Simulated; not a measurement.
`C=C[SiH](C)O[SiH3]` and `C=C[SiH](F)O[SiH3]` differ in one atom or group.

PBE0-D4/def2-TZVP geometries, multiplicity 1. Each molecule was computed in one conformer, which needn't be the lowest.

```csv
property,`C=C[SiH](C)O[SiH3]`
HOMO energy (PBE0/def2-TZVPP) / eV,-7.87
size of the dipole moment (ωB97M-V/def2-TZVPP) / D,0.76
HOMO–LUMO gap (B3LYP/def2-TZVPP) / eV,7.01
"ideal-gas entropy at 298 K and 1 bar (rigid rotor, harmonic PBE0-D4/def2-TZVP) / J/(mol·K)",421
HOMO–LUMO gap (PBE0/def2-TZVPP) / eV,7.46
LUMO energy (ωB97M-V/def2-TZVPP) / eV,1.62
```

Task: What does the change do to each property? (Estimate.)

Result: The calculation gave: 
| property | `C=C[SiH](F)O[SiH3]` | shift |
| --- | --- | --- |
| HOMO energy (PBE0/def2-TZVPP) / eV | -8.35 | -0.48 |
| size of the dipole moment (ωB97M-V/def2-TZVPP) / D | 1.55 | 0.79 |
| HOMO–LUMO gap (B3LYP/def2-TZVPP) / eV | 7.07 | 0.06 |
| ideal-gas entropy at 298 K and 1 bar (rigid rotor, harmonic PBE0-D4/def2-TZVP) / J/(mol·K) | 408 | -13 |
| HOMO–LUMO gap (PBE0/def2-TZVPP) / eV | 7.54 | 0.08 |
| LUMO energy (ωB97M-V/def2-TZVPP) / eV | 1.27 | -0.35 |

With PBE0 the HOMO falls by 0.48 eV and the LUMO falls by 0.40 eV, so the gap widens by about 0.08 eV. PBE moves the HOMO by -0.49 eV and ωB97M-V by -0.51 eV. The zero-point energy changes by -87.9 kJ/mol with -9 modes. Dipoles are sizes alone; their direction can turn. Modes under 60 cm⁻¹, often nearly free rotors, make the harmonic entropy too high.

B3LYP here is the variant with VWN-RPA as its local correlation; programs differ in this.

Wall times of runs on species here (13 to 16 atoms): B97M-V/def2-TZVPP single point (2 runs), 4.4 to 6 s each; PBE0-D4/def2-TZVPP single point (2 runs), 3.1 to 8 s each; wB97M-V/def2-TZVPP single point (2 runs), 8.5 to 31 s each; PBE0-D4/def2-TZVP relaxation (2 runs), 36 s to 1.8 min each; PBE0-D4/def2-TZVP vibrational analysis (2 runs), 77 s to 7.6 min each. They ran on one NVIDIA H100 GPU, with 2 to 3 threads (processor not recorded). Some GPUs were shared, and the program was a development build.
